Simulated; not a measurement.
Values are calculated unless marked as measured or tabulated.
Problem. These are the eigenvalues of the occupied orbitals of an atom or ion with whole-number occupations (hartree). Code: a radial shooting solver on a logarithmic mesh with Libxc functionals. Model: Dirac Kohn-Sham, PBE, spin-unpolarised, spherical densities, point nucleus.

orbital  eigenvalue
1s1/2     -3928.174
2s1/2     -724.3611
2p1/2     -697.5490
2p3/2     -578.0611
3s1/2     -180.5834
3p1/2     -168.4484
3p3/2     -141.1629
3d3/2     -121.7838
3d5/2     -116.1582
4s1/2     -44.85804
4p1/2     -39.45533
4p3/2     -32.46617
4d3/2     -23.81335
4d5/2     -22.51846
4f5/2     -11.18099
4f7/2     -10.85488
5s1/2      -9.61136
5p1/2      -7.58127
5p3/2      -6.01436
5d3/2      -3.06291
5d5/2      -2.83620
6s1/2      -1.48271
6p1/2      -0.92140
6p3/2      -0.67512
7s1/2      -0.14509
6d3/2      -0.09106
6d5/2      -0.07722

Which element is it, and in what charge state? The configuration may be excited. Open shells, if any, are shared by 2j + 1.

Solution. Z = 89, actinium, charge 0: Ac in [Rn] 6d1 7s2. The list shows which subshells hold electrons but not how many an open one holds; the 1s level, -3928.2 hartree, gives Z - s = 88.6 by -(Z - s)^2/2, which with screening and relativity narrows Z to a few neighbours, and the depths of the outer levels then fix element, charge and occupations together.

Time and hardware: the run behind this took 0.22 s (wall time) on one thread (processor not recorded).
